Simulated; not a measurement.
Relative stability

The two ends of one reaction step of CH5AlCl2O, singlet (PBE0-D4/def2-TZVP).

A:

```tsv
atom	x (Å)	y (Å)	z (Å)
Al1	-0.0641	0.8352	0.9495
O2	0.0949	-0.7363	0.4089
C3	-0.5167	-1.5131	-0.5837
Cl4	-1.5275	2.0922	0.1519
Cl5	0.9768	1.4220	2.6484
H6	1.6589	1.1987	-0.5220
H7	1.4139	1.9120	-0.4900
H8	-1.3197	-0.9748	-1.0998
H9	0.2249	-1.8201	-1.3276
H10	-0.9414	-2.4160	-0.1357
```

B:

```
10
angstrom
Al 0.2841 1.3909 0.6623
O 0.6019 -0.1791 -0.4352
C -0.3064 -1.3014 -0.4257
Cl -1.6332 1.9701 -0.0603
Cl 0.2474 0.5004 2.5847
H 0.8511 0.0473 -1.3382
H 1.5089 2.2794 0.2262
H -1.2462 -1.0252 -0.9035
H 0.1678 -2.1411 -0.9316
H -0.4753 -1.5413 0.6211
```

Computed with an electronic-structure code (basis: def2-TZVPP); correlated methods freeze the cores. B3LYP uses VWN-RPA correlation.

Question: Which structure is lower at CCSD(T), and by how much? (An estimate is asked for; the value comes from the calculation.)

Answer: Computed: B, by 0.044 eV (electronic energy, against the other); a gap this small isn't resolved in one triple-zeta basis. By their contacts, A is a complex of CH₃AlCl₂O ([CH3][O][Al]([Cl])[Cl]) + H₂ and B is CH₅AlCl₂O ([CH3][OH][AlH]([Cl])[Cl]).

Question: Do the other methods give the same order? (A judgement: the text doesn't fix the answer.)

Answer: The calculation gives: Not all: PBE-D4, BLYP-D4, r2SCAN-D4, B3LYP-D4, B2PLYP, MP2 give the other order.

```json
{"method": "SPW92", "E(B) − E(A) (eV)": "-0.122"}
{"method": "PBE-D4", "E(B) − E(A) (eV)": "0.009"}
{"method": "BLYP-D4", "E(B) − E(A) (eV)": "0.078"}
{"method": "r2SCAN-D4", "E(B) − E(A) (eV)": "0.009"}
{"method": "B97M-V", "E(B) − E(A) (eV)": "-0.123"}
{"method": "PBE0-D4", "E(B) − E(A) (eV)": "-0.069"}
{"method": "B3LYP-D4", "E(B) − E(A) (eV)": "0.006"}
{"method": "r2SCAN0-D4", "E(B) − E(A) (eV)": "-0.053"}
{"method": "BHLYP-D4", "E(B) − E(A) (eV)": "-0.082"}
{"method": "CAM-B3LYP-D4", "E(B) − E(A) (eV)": "-0.048"}
{"method": "wB97X-V", "E(B) − E(A) (eV)": "-0.073"}
{"method": "wB97M-V", "E(B) − E(A) (eV)": "-0.056"}
{"method": "B2PLYP", "E(B) − E(A) (eV)": "0.017"}
{"method": "PBE-QIDH", "E(B) − E(A) (eV)": "-0.071"}
{"method": "RPA on PBE", "E(B) − E(A) (eV)": "-0.045"}
{"method": "HF", "E(B) − E(A) (eV)": "-0.128"}
{"method": "MP2", "E(B) − E(A) (eV)": "0.014"}
{"method": "CCSD", "E(B) − E(A) (eV)": "-0.064"}
{"method": "CCSD(T)", "E(B) − E(A) (eV)": "-0.044"}
```

T1 diagnostic: at most 0.010.

Labels in which every atom is bracketed show which atoms are joined, not bond orders.

For scale, one of the runs: CCSD(T)/def2-TZVPP, 258 basis functions, launched by `dft run in.yaml --threads 8 --pin off --events-out ev --progress --plain --max-ram 19148MiB`. The run took 76 s on 8 CPU threads of an AMD EPYC 7R43 (shared host), with 5.6 GiB of host memory at its peak.
